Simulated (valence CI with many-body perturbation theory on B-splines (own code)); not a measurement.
## Bh⁷⁵⁺: calculated level list

Computed by configuration interaction combined with many-body perturbation theory (CI+MBPT): four valence electrons over a frozen Dirac-Fock core [Ar] 3d10, a basis of 11 s, 11 p, 9 d, 7 f, 5 g, 2 h, 1 i functions for each j, with the one-electron correlation potential Σ1, the two-electron term Σ2, the three-electron term Σ3, Breit, model QED; selected CI, second order for the rest (own B-spline code, finite nucleus).

No measured spectrum was set against this ion. As an estimate, large intervals hold to a few tenths of a per cent, small ones and those within an open d or f shell to about a per cent.

Levels 46 to 75 of 75, with energies above the lowest level, (4s^2 4p1/2^2) J=0. "Leading %" is the weight of the configuration and term that name the level; weights of strongly mixed levels are sums over their largest components and can fall short. In the jj column 3d3/2^4 stands for four electrons in 3d with j = 3/2.

```tsv
No.	Configuration	Term	J	E (eV)	Leading %	Leading jj	Second component	g
46	4s 4p2 4d	1F	3	1936.7	26	4s 4p1/2 4p3/2 4d3/2 (99 %)	20 % 4s 4p2 4d 3G	1.099
47	4s 4p2 4d	3D	1	1938.3	23	4s 4p1/2 4p3/2 4d3/2 (99 %)	15 % 4s 4p2 4d 3P	1.179
48	4s 4p2 4d	3D	2	1940.9	30	4s 4p1/2 4p3/2 4d3/2 (95 %)	18 % 4s 4p2 4d 5P	1.339
49	4s 4p2 4d	3D	1	1942.1	37	4s 4p1/2 4p3/2 4d3/2 (99 %)	22 % 4s 4p2 4d 5P	1.247
50	4s 4p2 4d	3G	3	1942.2	25	4s 4p1/2 4p3/2 4d3/2 (98 %)	17 % 4s 4p2 4d 3F	1.093
51	4s 4p2 4d	3D	1	1964.2	37	4s 4p1/2 4p3/2 4d3/2 (98 %)	26 % 4s 4p2 4d 1P	1.002
52	4s 4p2 4d	3F	2	1966.4	31	4s 4p1/2 4p3/2 4d3/2 (90 %)	18 % 4s 4p2 4d 1D	0.996
53	4s 4p2 4d	3P	0	1968.7	68	4s 4p1/2 4p3/2 4d3/2 (84 %)	16 % 4s 4p2 4d 1S	
54	4s 4p2 4d	5D	4	2032.9	46	4s 4p1/2 4p3/2 4d5/2 (100 %)	34 % 4s 4p2 4d 5F	1.378
55	4s2 4d2	3F	2	2037.0	62	4s^2 4d3/2^2 (90 %)	24 % 4s2 4d2 1D	0.793
56	4s 4p2 4d	3G	5	2050.4	64	4s 4p1/2 4p3/2 4d5/2 (99 %)	36 % 4s 4p2 4d 5F	1.257
57	4s 4p2 4d	3P	2	2051.3	35	4s 4p1/2 4p3/2 4d5/2 (98 %)	17 % 4s 4p2 4d 5P	1.369
58	4s2 4d2	3P	0	2052.9	57	4s^2 4d3/2^2 (90 %)	32 % 4s2 4d2 1S	
59	4s 4p2 4d	3F	3	2060.4	40	4s 4p1/2 4p3/2 4d5/2 (98 %)	27 % 4s 4p2 4d 5P	1.290
60	4s 4p2 4d	3D	3	2067.5	62	4s 4p1/2 4p3/2 4d5/2 (98 %)	10 % 4s 4p2 4d 5D	1.292
61	4s 4p2 4d	3P	1	2069.5	33	4s 4p1/2 4p3/2 4d5/2 (98 %)	29 % 4s 4p2 4d 3D	1.158
62	4s 4p2 4d	3F	4	2071.7	39	4s 4p1/2 4p3/2 4d5/2 (96 %)	37 % 4s 4p2 4d 1G	1.156
63	4s 4p2 4d	1D	2	2073.7	34	4s 4p1/2 4p3/2 4d5/2 (96 %)	16 % 4s 4p2 4d 3F	1.093
64	4s 4p2 4d	3D	3	2078.8	42	4s 4p1/2 4p3/2 4d5/2 (98 %)	26 % 4s 4p2 4d 3F	1.234
65	4s 4p2 4d	3F	4	2082.0	59	4s 4p1/2 4p3/2 4d5/2 (95 %)	24 % 4s 4p2 4d 3G	1.176
66	4s 4p2 4d	3D	1	2083.9	37	4s 4p1/2 4p3/2 4d5/2 (97 %)	24 % 4s 4p2 4d 1P	0.942
67	4s 4p2 4d	3S	1	2094.1	29	4s 4p1/2 4p3/2 4d5/2 (97 %)	16 % 4s 4p2 4d 3D	1.312
68	4s 4p2 4d	3P	0	2094.6	52	4s 4p1/2 4p3/2 4d5/2 (96 %)	42 % 4s 4p2 4d 1S	
69	4s 4p2 4d	3D	2	2096.3	39	4s 4p1/2 4p3/2 4d5/2 (95 %)	26 % 4s 4p2 4d 1D	1.160
70	4s 4p2 4d	1F	3	2098.1	45	4s 4p1/2 4p3/2 4d5/2 (95 %)	26 % 4s 4p2 4d 3F	1.064
71	4s 4p2 4d	3P	2	2100.9	43	4s 4p1/2 4p3/2 4d5/2 (96 %)	17 % 4s 4p2 4d 3F	1.181
72	4p3 4d	3D°	2	2129.3	29	4p1/2^2 4p3/2 4d3/2 (92 %)	18 % 4p3 4d 3F°	1.027
73	4p3 4d	3P°	0	2135.4	61	4p1/2^2 4p3/2 4d3/2 (93 %)	22 % 4p3 4d 5D°	
74	4p3 4d	3D°	1	2139.9	35	4p1/2^2 4p3/2 4d3/2 (96 %)	27 % 4p3 4d 3P°	1.073
75	4p3 4d	3F°	3	2141.3	27	4p1/2^2 4p3/2 4d3/2 (96 %)	22 % 4p3 4d 3G°	1.064
```

Time and hardware: the run behind this took 5.2 min of wall time on one thread of Intel Xeon Platinum 8488C (Sapphire Rapids). The host was shared with other jobs.
